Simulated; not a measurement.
A made-up structure of CH2BLiN, doublet:

Li1  (-1.408, -1.877, -0.422)
N2  (-0.447, -0.469, -0.075)
B3  (-0.161, 0.827, 0.435)
C4  (0.872, 0.118, -0.223)
H5  (1.830, -0.090, -0.625)
H6  (-0.845, 1.564, 0.995)
(Å)

It is relaxed with PBE-D4/def2-SVP and then PBE0-D4/def2-TZVP. Atoms count as bonded within 1.22 times the sum of their covalent radii (H–H: 0.88 Å). The end point is not checked to be a true minimum.

(1) Does its bonding change? (Judge from chemistry; the calculation decides.)

Answers

(1) The calculation gives: No: no bond forms or breaks.

Where it ends: The first stage lowers the energy by 0.27 eV in 7 steps. It ends as CH₂BLiN ([Li][N]1[BH][CH]1):
Li1  (-1.446, -1.858, -0.401)
N2  (-0.347, -0.536, -0.138)
B3  (-0.222, 0.791, 0.437)
C4  (0.883, 0.176, -0.199)
H5  (1.824, -0.114, -0.633)
H6  (-0.852, 1.613, 1.018)
(Å)

Labels in which every atom is bracketed show which atoms are joined, not bond orders.

For scale, one of the runs: PBE0-D4/def2-TZVP relaxation, 119 basis functions, launched by `dft run in.yaml --threads 2 --pin off --events-out ev --progress --plain --max-ram 4352MiB`. Hardware: 2 CPU threads of an Arm Neoverse V1, shared host. Wall time about 42 s.
